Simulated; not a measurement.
A set of 12 reactions (redistribution), with CCSD(T)/CBS values in kJ/mol:

| reaction | ΔE |
| --- | --- |
| `N[SiH](Cl)[GeH3]` + `[SiH3]O[SiH3]` → `Cl[SiH2][GeH3]` + `N[SiH2]O[SiH3]` | -6.1 |
| `CNBOCF` + `CB[SiH2]S` → `FCOB[SiH2]S` + `CBNC` | -19.5 |
| `C[O][Ge][OH]` + `[OH][Hf]([OH])([F])[I]` → `C[O][Ge][F]` + `[OH][Hf]([OH])([OH])[I]` | 12.6 |
| `[Cl][GeH]([Cl])[GeH3]` + `[NH2][Hf]([F])([Cl])[Cl]` → `[F][GeH]([Cl])[GeH3]` + `[NH2][Hf]([Cl])([Cl])[Cl]` | 31.1 |
| `N[Si](N)(N)O` + `B[SiH](F)Br` → `N[Si](N)(O)Br` + `B[SiH](N)F` | -11.2 |
| `[OH][Ti]([OH])([SeH])[SeH]` + `O[SiH3]` → `[SiH3][SeH]` + `[OH][Ti]([OH])([OH])[SeH]` | 15.5 |
| `COB[SiH2][SiH3]` + `[SiH3][SiH2][GeH2][SiH2][SiH3]` → `[SiH3][SiH2][SiH2][GeH2][SiH2][SiH3]` + `COB[SiH3]` | -3.1 |
| `[F][SnH2][AsH2]` + `C=C[SiH2]I` → `C=C[SiH2][AsH2]` + `[F][SnH2][I]` | 4.5 |
| `[OH][GaH2]` + `C[Se]CC#N` → `N#[C][GaH][OH]` + `C[Se]C` | -61.5 |
| `B[CH2][GeH2][F]` + `C[SiH](N)N` → `B[CH2][GeH2][CH3]` + `N[SiH](N)F` | -97.3 |
| `COB(N)[SiH3]` + `F[CH]1[NH][AlH]1` → `[SiH3][CH]1[NH][AlH]1` + `COB(N)F` | -213.2 |
| `C[O][GeH2][Cl]` + `[NH2][In]([OH])[Br]` → `C[O][GeH]([OH])[Cl]` + `[NH2][InH][Br]` | -29.3 |

Calculated with an electronic-structure code (gas phase, PBE0-D4/def2-TZVP geometries, no zero-point term in ΔE). CCSD(T)/CBS adds triple-zeta CCSD(T) − MP2 to the extrapolated MP2 energy (def2 sets, frozen cores). This one scheme is used for every species. Functionals use def2-TZVPP. B3LYP here is the variant with VWN-RPA as its local correlation; programs differ in this. def2 core potentials past Kr. For As, Br, Ga, Ge, Hf, I, In, Se, Sn, Ti outer-core shells are correlated without core-valence functions, which leaves a few kJ/mol of doubt a bond. Scalar relativity is left out up to krypton. Each species was taken in one conformer, which may not be the lowest. Close contacts that the SMILES don't draw, and that count in the energies: Br···B 2.66 Å in `B[SiH](F)Br`.

Problem. Give the mean, mean absolute and largest difference (level minus CCSD(T)/CBS, kJ/mol) for: PBE-D4, r2SCAN-D4, ωB97M-V, B2PLYP, PBE, PBE0, B3LYP, HF/def2-TZVPP, SCS-MP2/def2-TZVPP, CCSD/def2-TZVPP, HF/def2-QZVPP, HF/CBS(def2), MP2/CBS(def2), CCSD/CBS(def2). (Best estimate.)

Solution. The calculation gave: 
| level | mean | mean absolute | largest |
| --- | --- | --- | --- |
| PBE-D4 | 5.2 | 8.0 | 32.9 |
| r2SCAN-D4 | 2.4 | 5.0 | 11.4 |
| ωB97M-V | 0.1 | 3.8 | -10.2 |
| B2PLYP | 1.1 | 2.4 | 5.6 |
| PBE | 5.1 | 8.4 | 32.8 |
| PBE0 | 2.3 | 5.8 | 16.2 |
| B3LYP | 1.8 | 4.8 | 12.3 |
| HF/def2-TZVPP | -5.2 | 9.6 | -22.2 |
| SCS-MP2/def2-TZVPP | -0.7 | 3.1 | -8.1 |
| CCSD/def2-TZVPP | -1.9 | 2.4 | -8.3 |
| HF/def2-QZVPP | -5.2 | 9.7 | -22.3 |
| HF/CBS(def2) | -5.2 | 9.7 | -22.3 |
| MP2/CBS(def2) | 0.1 | 3.0 | -12.7 |
| CCSD/CBS(def2) | -1.4 | 2.0 | -7.2 |

The largest T1 diagnostic in the set is 0.023, for `[OH][Ti]([OH])([OH])[SeH]` (customary mark 0.02).

CCSD(T)/CBS is a level of theory with its own doubt, and the functionals carry their triple-zeta basis error, so these figures describe this set and don't rank the functionals.

Wall times of runs on species here (5 to 20 atoms): PBE-D4/def2-TZVPP single point (48 runs), 1.1 to 6 s each on 2 to 4 threads, plus one NVIDIA H100 GPU for 4 of the runs; r2SCAN-D4/def2-TZVPP single point (48 runs), 2 to 8.5 s each on 2 to 4 threads, plus one NVIDIA H100 GPU for 4 of the runs; wB97M-V/def2-TZVPP single point (48 runs), 3 to 24 s each on 2 to 4 threads, plus one NVIDIA H100 GPU for 4 of the runs; CCSD(T)/def2-QZVPP single point (3 runs), 4.3 to 24 s each on one NVIDIA H100 GPU, with 2 threads; PBE0-D4/def2-TZVP relaxation (48 runs), 6 s to 1.7 min each on 2 to 4 threads, plus one NVIDIA H100 GPU for 6 of the runs; PBE0-D4/def2-TZVP vibrational analysis (34 runs), 22 s to 3.1 min each on 2 to 4 threads, plus one NVIDIA H100 GPU for one of the runs. They ran on various AMD EPYC, Arm Neoverse and Intel Xeon processors (where recorded). Some hosts and some GPUs were shared with other jobs. The program was a development build.
